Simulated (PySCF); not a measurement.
Choosing a molecule for a target property.

Each SMILES stands for a single optimised conformer of the isolated species, non-relativistic unless stated. Electronic properties by PySCF.

Dipoles, sizes and rotational constants follow the conformer. The torsions of the flexible species, by atom-mapped SMILES:
- `[CH3:1][O:2][C@H:3]([F:4])[C:5]#[N:6]`: C1–O2–C3–F4 -68°
- `[CH3:1][CH2:2][Si@@H:3]([SiH3:4])[CH2:5][Cl:6]`: C1–C2–Si3–Si4 -177°, C2–Si3–C5–Cl6 -178°
- `[CH3:1][CH2:2][c:3]1[nH:4][cH:5][cH:6][p:7]1`: C1–C2–C3–N4 77°
- `[CH3:1][C:2]([CH3:3])([CH3:4])[PH:5][PH2:6]`: C1–C2–P5–P6 58°, H–P6–P5–C2 -169°, H–P6–P5–C2 99°
- `[O:1]=[C:2]([F:3])[c:4]1[cH:5][cH:6][s:7][cH:8]1`: O1–C2–C4–C5 0°

**Question.** Wanted: lowest triplet excitation (Tamm–Dancoff) above 5 eV (TDA CAM-B3LYP/def2-SVPD) and HOMO–LUMO gap above 11 eV (CAM-B3LYP/def2-SVPD), at GFN2-xTB geometries. Which candidate meets both?
A. `CO[C@H](F)C#N`
B. `CC(C)(C)PP`
C. `c1c[nH]c(CC)p1`
D. `ClC[Si@@H](CC)[SiH3]`

**Answer.** A. Computed values:
```csv
species,lowest triplet excitation (Tamm–Dancoff),HOMO–LUMO gap
c1c[nH]c(CC)p1,3.50 eV,8.17 eV
CC(C)(C)PP,4.67 eV,8.71 eV
ClC[Si@@H](CC)[SiH3],6.10 eV,9.98 eV
CO[C@H](F)C#N,6.33 eV,11.52 eV
```

**Question.** Wanted: electronic spatial extent ⟨r²⟩ about the centre of nuclear charge between 1000 bohr² and 1300 bohr² (CAM-B3LYP/def2-SVPD) and HOMO energy below -8 eV (CAM-B3LYP/def2-SVPD), at GFN2-xTB geometries. Which candidate meets both?
A. `CC[Si@H](CCl)[SiH3]`
B. `CC(C)(C)PP`
C. `CO[C@H](F)C#N`
D. `O=C(F)C1=CSC=C1`
E. `CCC1=PC=CN1`

**Answer.** D. Computed values:
```csv
species,electronic spatial extent ⟨r²⟩ about the centre of nuclear charge,HOMO energy
CO[C@H](F)C#N,596 bohr²,-10.83 eV
CCC1=PC=CN1,920 bohr²,-7.26 eV
CC(C)(C)PP,1028 bohr²,-7.65 eV
O=C(F)C1=CSC=C1,1120 bohr²,-9.06 eV
CC[Si@H](CCl)[SiH3],1528 bohr²,-9.24 eV
```

**Question.** Wanted: dipole moment above 4 D (CAM-B3LYP/def2-SVPD) and static isotropic polarisability below 80 au (CAM-B3LYP/def2-SVPD), at GFN2-xTB geometries. Which candidate meets both?
A. `CC(C)(C)PP`
B. `CO[C@H](F)C#N`
C. `CCC1=PC=CN1`
D. `CC[Si@H](CCl)[SiH3]`
E. `O=C(F)C1=CSC=C1`

**Answer.** B. Computed values:
```
            species  dipole moment  static isotropic polarisability
         CC(C)(C)PP         0.77 D                         101.6 au
CC[Si@H](CCl)[SiH3]         2.49 D                         107.0 au
        CCC1=PC=CN1         3.41 D                          89.0 au
    O=C(F)C1=CSC=C1         3.85 D                          77.6 au
      CO[C@H](F)C#N         4.50 D                          46.1 au
```

Run times: 5 timed runs behind this (TDDFT CAM-B3LYP/def2-SVPD; inputs of 10 to 18 atoms) took 19 s to 2.1 min of wall time each (median 89 s), on one thread of Arm Neoverse N1 (where recorded). Some hosts were shared, so the times are rough.
